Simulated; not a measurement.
Results at the PBE0-D4/def2-TZVP geometry: size of the dipole moment (ωB97M-V/def2-TZVPP) 0.90 D; ideal-gas entropy at 298 K and 1 bar (rigid rotor, harmonic PBE0-D4/def2-TZVP) 283 J/(mol·K); zero-point energy (PBE0-D4/def2-TZVP) 75.9 kJ/mol.

**Question.** Which molecule gave them?
A. `[NH2][InH]`•
B. `C[O][Ge]([CH3])[Cl]`•
C. `C[O][GaH]`•
D. `[CH2][Si](O)(F)F`•

**Answer.** A. The others give `[CH2][Si](O)(F)F`•: 1.10, 347, 115.1; `C[O][GaH]`•: 1.30, 310, 122.6; `C[O][Ge]([CH3])[Cl]`•: 1.59, 389, 208.7.

Wall times of runs on species here: PBE0-D4/def2-TZVP relaxation (4 runs), 14 s to 2.5 min each. They ran on 2 to 4 threads of Arm Neoverse V2 (where recorded), plus one NVIDIA H100 GPU for one of the runs. Some shared hosts and GPUs; development build.
